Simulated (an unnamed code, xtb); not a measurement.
One start relaxed at several levels (xtb for GFN2-xTB, else the unnamed code in def2-TZVP; correlated levels with the program's default frozen cores; the unnamed code runs restricted): [OH3]+, start shape: pyramidal, angles summing to 284°.

```xyz
4

O      0.1258     0.2667     0.2807
H     -0.0878     0.5501    -0.6801
H     -0.7334    -0.2788     0.3967
H      0.6954    -0.5380     0.0027
```
Charge +1, spin multiplicity 1.

Bonds are judged by distance (1.2 times the sum of covalent radii, 1.32 for bridging hydrogen, 1.5 where pieces are held stiffly; atoms across a flat four-ring of two O, N, S or halogen bridges, and doubly bridged s-block atoms, are not joined).

| level | first stationary point | lowering from it (kcal/mol) | final structure | point group | O–H bonds (Å) | lowest mode (cm⁻¹) | rough cost (core-s, shared machine) |
|---|---|---|---|---|---|---|---|
| GFN2-xTB | minimum | 0.0 | same bonds, pyramidal, angles summing to 336° | C3v | 0.984 | 957 | - |
| HF | minimum | 0.0 | same bonds, pyramidal, angles summing to 343° | C3v | 0.961 | 802 | 2 |
| CAM-B3LYP | minimum | 0.0 | same bonds, pyramidal, angles summing to 342° | C3v | 0.980 | 739 | 7 |
| MP2 | minimum | 0.0 | same bonds, pyramidal, angles summing to 337° | C3v | 0.981 | 847 | 5 |
| CCSD(T) | minimum | 0.0 | same bonds, pyramidal, angles summing to 337° | C3v | 0.981 | 870 | 20 |
